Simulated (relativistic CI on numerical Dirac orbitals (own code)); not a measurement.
## Radial parameters of Hs LXVII

Computed by Dirac-Coulomb-Breit CI, KLI orbitals optimised for each configuration, model QED, unscaled Slater integrals (own radial code, finite nucleus).

Slater integrals F^k, G^k are unscaled and averaged over j, outside the closed core [Ar] 3d10; ζ comes from projecting the Hamiltonian with its Breit term on Σ l·s of the shell.

- 4s²4p⁶4d⁶: F^2(4d,4d) = 399350, F^4(4d,4d) = 271940, ζ(4d) = 417730 cm⁻¹; <r>(4d) = 0.248, <r^2>(4d) = 0.07058 (bohr units).
- 4s²4p⁶4d⁵4f: F^2(4d,4d) = 399170, F^4(4d,4d) = 271820, ζ(4d) = 417380, F^2(4d,4f) = 404900, F^4(4d,4f) = 261720, G^1(4d,4f) = 384700, G^3(4d,4f) = 273990, G^5(4d,4f) = 204010, ζ(4f) = 93448 cm⁻¹; <r>(4d) = 0.2482, <r^2>(4d) = 0.07066, <r>(4f) = 0.2264, <r^2>(4f) = 0.05776 (bohr units).
- 4s²4p⁵4d⁷: ζ(4p) = 3.8556e+06, F^2(4d,4d) = 399310, F^4(4d,4d) = 271910, F^2(4p,4d) = 398730, G^1(4p,4d) = 487050, G^3(4p,4d) = 312080, ζ(4d) = 417030 cm⁻¹; <r>(4p) = 0.2454, <r^2>(4p) = 0.06878, <r>(4d) = 0.2481, <r^2>(4d) = 0.07059 (bohr units).

Question: Give the Racah parameters of the d shell in 4s²4p⁶4d⁶.

Answer: B = F²/49 − 5F⁴/441 = 5067 cm⁻¹ and C = 35F⁴/441 = 21583 cm⁻¹.

Averages of the first 10 configurations, taken without configuration mixing, which lowers the lowest level and can move excited configurations by several eV; other configurations of the list can lie among them:

| Configuration | Parity | States | Average energy above the lowest level (eV) |
| --- | --- | --- | --- |
| 4s²4p⁶4d⁶ | even | 210 | 214.1 |
| 4s²4p⁶4d⁵4f | odd | 3528 | 649.0 |
| 4s²4p⁵4d⁷ | odd | 720 | 855.4 |
| 4s²4p⁴4d⁸ | even | 675 | 1502.1 |
| 4s4p⁶4d⁷ | even | 240 | 1560.1 |
| 4s4p⁶4d⁶4f | odd | 5880 | 1991.0 |
| 4p⁶4d⁸ | even | 45 | 2914.3 |
| 4s²4p⁶4d⁵5s | even | 504 | 1501.5 |
| 4s4p⁵4d⁸ | odd | 540 | 2199.0 |
| 4s²4p⁶4d⁵5d | even | 2520 | 2106.2 |

Run time: the calculation behind this took 2.5 s on one thread (processor not recorded).
